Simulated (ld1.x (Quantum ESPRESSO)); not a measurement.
u(r) = r·R(r): atom against pseudo-atom (polonium (Po))

Columns: radius, all-electron u(r) and pseudo u(r) of the 6p shell (level -21.24 eV) of polonium in the configuration [Xe] 4f14 5d10 6s2 6p2; PW91, scalar-relativistic, TM scheme, ld1.x (Quantum ESPRESSO) 7.5.

| r (bohr) | all-electron | pseudo |
| --- | --- | --- |
| 0.110 | -0.1531 | 0.0022 |
| 0.220 | 0.0931 | 0.0091 |
| 0.330 | 0.2243 | 0.0206 |
| 0.440 | 0.0310 | 0.0374 |
| 0.550 | -0.2060 | 0.0597 |
| 0.660 | -0.3415 | 0.0883 |
| 0.770 | -0.3562 | 0.1237 |
| 0.880 | -0.2802 | 0.1666 |
| 0.990 | -0.1514 | 0.2170 |
| 1.100 | -0.0007 | 0.2749 |
| 1.210 | 0.1507 | 0.3391 |
| 1.320 | 0.2904 | 0.4077 |
| 1.430 | 0.4120 | 0.4777 |
| 1.540 | 0.5129 | 0.5452 |
| 1.650 | 0.5930 | 0.6065 |
| 1.760 | 0.6534 | 0.6579 |
| 1.870 | 0.6961 | 0.6972 |
| 1.980 | 0.7232 | 0.7234 |
| 2.090 | 0.7368 | 0.7368 |
| 2.200 | 0.7391 | 0.7391 |
| 2.310 | 0.7320 | 0.7320 |
| 2.420 | 0.7173 | 0.7173 |
| 2.530 | 0.6966 | 0.6966 |
| 2.640 | 0.6712 | 0.6712 |
| 2.750 | 0.6424 | 0.6424 |
| 2.860 | 0.6112 | 0.6112 |

Question: How many radial nodes do the two functions have?

Answer: The all-electron 6p function has n − l − 1 = 4 (the table is too coarse to show those close to the nucleus); the pseudo-wave has 0, since the states of the same l below it are removed with the core.

Question: At about which radius was the pseudo-wave matched?

Answer: 2.20 bohr. The columns agree to 0.0005 from 1.98 bohr on; several derivatives are matched, so the curves merge somewhat inside the radius.

Question: Is the pseudo-wave norm-conserving?

Answer: Yes: the TM scheme keeps the norm inside the radius equal to the all-electron one, which fixes the energy derivative of the logarithmic derivative at the level.

Run time: the run behind this needed 2.9 s of wall time on one thread (processor not recorded).
